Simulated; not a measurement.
Relaxations of different proposals for one formula. [SbH2]+. Multiplicity 1 throughout.

Method: PBE-D3(BJ)/def2-TZVP with def2 ECPs, restricted.

```csv
,start,first stationary point,final structure,point group,ΔE (kcal/mol)
A,linear,first-order saddle (D∞h; linear; against the end: H–Sb 1.66 against 1.73 Å; sorted bond angles differing by up to 90°),"same bonds, bent, 90°",C2v,0.0
B,bent 150,minimum,"same bonds, bent, 90°",C2v,0.0
C,bent 90,minimum,"same bonds, bent, 89°",C2v,0.0
D,bent 120,minimum,"same bonds, bent, 89°",C2v,0.0
```

A symmetric start tends to keep its symmetry and may stop on a saddle point; such points were followed down their imaginary modes. ΔE is the electronic energy of the final structure above the lowest one found. Bonds are judged by distance (1.2 times the sum of covalent radii, 1.32 for bridging hydrogen, 1.5 where pieces are held stiffly; atoms across a flat four-ring of two O, N, S or halogen bridges, and doubly bridged s-block atoms, are not joined). An optimiser finds the nearest stationary point, so a lower structure may exist.
A: Runs at its linear first point give bends that are not degenerate, as for one component of a Π or Δ state.
